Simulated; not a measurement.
Effect of the nuclear size on the mendelevium ion Md+, [Rn] 5f13 7s1. Method: Dirac Kohn-Sham, BLYP, spin-unpolarised, spherical densities, finite nucleus; open shells fill j = l - 1/2 first; Fermi nuclear charge, rms radius 5.89 fm; computed with a radial shooting solver on a logarithmic mesh with Libxc functionals. The rms radius is varied about that value; shifts are against it.

rms radius (fm)  total energy shift (eV)  density at nucleus (e/bohr^3)  1s1/2 shift (meV)  2s1/2 shift (meV)  5p1/2 shift (meV)  6s1/2 shift (meV)  6p1/2 shift (meV)  7s1/2 shift (meV)  7p1/2 (empty) shift (meV)
5.0495                              -237                      1.482e+07             -88700             -16500              -30.7              -59.1              -3.21              -4.84                      0.538
5.4325                              -130                      1.407e+07             -48900              -9120              -16.9              -32.6              -1.78              -2.67                      0.296
5.8921                                 0                      1.329e+07              0.000              0.000              0.000              0.000              0.000              0.000                      0.000
6.4754                               170                      1.242e+07              63700              11900               22.2               42.4               2.33               3.47                     -0.384
7.1353                               367                      1.159e+07             138000              25700               48.1               91.6               5.06               7.50                     -0.829

Slopes of the eigenvalues against <r^2> in GHz/fm^2, as finite differences over the two radii next to the reference (eigenvalue slopes, not the field-shift constants of lines): 1s1/2 2190000, 2s1/2 409000, 5p1/2 761, 6s1/2 1460, 6p1/2 79.9, 7s1/2 120, 7p1/2 (empty) -13.2.

Run times: 5 timed runs behind this needed 0.32 to 0.37 s of wall time each (median 0.35 s), on one thread (processor not recorded).
